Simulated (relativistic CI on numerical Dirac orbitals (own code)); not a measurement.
**What each ingredient does to the levels of Rf XCVII**

Base calculation: Dirac-Coulomb-Breit CI, KLI orbitals optimised for each configuration, model QED, unscaled Slater integrals.

Configurations in the expansion (outside the closed core 1s2): 2s2 2p4, 2s 2p5, 2p6, 2s2 2p3 3s, 2s2 2p3 3p, 2s2 2p3 3d, 2p5 3s, 2p5 3p, 2s 2p4 3s, 2p5 3d, 2s 2p4 3p, 2s2 2p3 4s, 2s 2p4 3d, 2s2 2p3 4p, 2s2 2p3 4d, 2s2 2p3 4f, 2s2 2p2 3s2, 2s2 2p2 3s 3p, 2s2 2p3 5s, 2s2 2p2 3s 3d, 2s2 2p3 5p, 2s2 2p2 3p2, 2s2 2p3 5d, 2s2 2p3 5f, 2s2 2p3 5g, 2s2 2p2 3p 3d, 2s 2p4 4s, 2s 2p3 3s2, 2s2 2p2 3d2, 2s 2p4 4p, 2s 2p4 4d, 2s 2p3 3s 3p, 2s 2p4 4f, 2s 2p3 3s 3d, 2s 2p3 3p2, 2s 2p3 3p 3d. Levels of other configurations are missing.

Variants: (1) P86 correlation estimate. Shifts of the energy above 2s2 2p4 3P_2, in eV, for the lowest level and the first level of each name with at least 55 % of one term (blank where a level changes its place among those of its configuration and J or its character, or is not in the variant):

| Level | Base | Δ(1) |
| --- | --- | --- |
| 2s2 2p4 3P_2 | 0.0 | 0.0 |
| 2s2 2p4 1S_0 | 104.8 | 0.0 |
| 2s2 2p4 3P_1 | 7392.9 | 0.0 |
| 2s2 2p4 1D_2 | 7406.2 | 0.0 |
| 2s 2p5 3P°_2 | 8103.9 | -0.1 |
| 2s 2p5 1P°_1 | 8248.3 | -0.1 |
| 2s2 2p4 3P_0 | 14888.7 | 0.0 |
| 2s 2p5 3P°_0 | 15535.2 | -0.1 |
| 2s 2p5 3P°_1 | 15578.7 | -0.1 |
| 2p6 1S_0 | 16416.9 | -0.2 |
| 2s2 2p3 3p 3P_0 | 19047.4 | +1.2 |
| 2s2 2p3 3d 3P°_0 | 19165.3 | +1.1 |
| 2s2 2p3 3s 3D°_3 | 24002.1 | +1.2 |
| 2s2 2p3 3s 3S°_1 | 24004.6 | +1.2 |
| 2s2 2p3 3s 1D°_2 | 24019.5 | +1.2 |
| 2s2 2p3 3s 3P°_0 | 24106.6 | +1.2 |
| 2s2 2p3 3s 3P°_1 | 24108.9 | +1.2 |
| 2s2 2p3 3p 3D_1 | 24303.4 | +1.2 |
| 2s 2p4 3s 5P_3 | 24601.9 | +1.1 |
| 2s 2p4 3s 3P_2 | 24656.9 | +1.1 |
| 2s 2p4 3s 3S_1 | 24790.5 | +1.1 |
| 2s 2p4 3s 1S_0 | 24861.4 | +1.1 |

At this charge energies of transitions that change n are usually good to better than 1 %, and those within a shell (Δn = 0) to a few per cent.

Ionisation energy from the two ground configurations alone: base 34100 eV. The NIST ASD value (theoretical) is 34100 eV.

LS names give the leading component of a level, which can be under half, so a name can repeat, a term be missing and a line seem to break the LS rules.

Cost: of two timed runs behind this, the shorter took 3.9 s of wall time and the longer 4 s, on one thread (processor not recorded).
